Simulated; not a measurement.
`BN([SiH2]C)[SiH](C)C` + CH₃OH → `CO[SiH2]C` + `BN[SiH](C)C`  (ligand exchange at the Si–N bond)

Calculated with an electronic-structure code (gas phase, PBE0-D4/def2-TZVP geometries, no zero-point term in ΔE). CCSD(T)/CBS is the MP2 limit (def2-TZVPP, def2-QZVPP) plus CCSD(T) − MP2 in def2-TZVPP, frozen cores. This one scheme is used for every species. Functionals use def2-TZVPP. B3LYP here is the variant with VWN-RPA as its local correlation; programs differ in this. HSE06 is defined as in plane-wave codes. One conformer a species, not always the lowest.

**Question.** Is it downhill or uphill in electronic energy at CCSD(T)/CBS, and by how much? (Best estimate.)

**Answer.** The calculation gave: Downhill: ΔE = -10.1 kcal/mol.

**Question.** What do these levels give: LDA (SPW92), B97M-V, r2SCAN, B3LYP, HSE06, RPA@PBE/def2-TZVPP, MP2/def2-SVP, CCSD(T)/def2-SVP, HF/def2-TZVPP, MP2/def2-TZVPP, HF/def2-QZVPP, HF/CBS(def2)? (An estimate is asked.)

**Answer.** The calculation gave: LDA (SPW92) -10.9, B97M-V -12.0, r2SCAN -12.2, B3LYP -14.3, HSE06 -11.7, RPA@PBE/def2-TZVPP -10.2, MP2/def2-SVP -10.0, CCSD(T)/def2-SVP -10.0, HF/def2-TZVPP -15.0, MP2/def2-TZVPP -10.0, HF/def2-QZVPP -15.0, HF/CBS(def2) -15.0 kcal/mol.

Largest T1 diagnostic among the species: 0.011.

In def2-TZVPP, CCSD(T) changes the Hartree–Fock value by +4.7 kcal/mol (the triples alone add +0.7 kcal/mol) and MP2 changes it by +5.0 kcal/mol. The D4 term adds +3.3 kcal/mol with B3LYP and +2.0 kcal/mol with PBE0; it sums over pairs of atoms, weighted by their polarisabilities, and B3LYP, whose exchange is more repulsive, gets the larger term.

Wall-clock times of runs on species here (6 to 21 atoms): PBE0-D4/def2-TZVPP single point (4 runs), 1.2 to 9 s each on 2 to 4 threads, plus one NVIDIA H100 GPU for one of the runs; PBE0-D4/def2-TZVP vibrational analysis (3 runs), 29 s to 3.4 min each on 2 to 4 threads. They ran on AMD EPYC 7R13 or Arm Neoverse V2 (where recorded). Some hosts and some GPUs were shared with other jobs. The program was a development build.
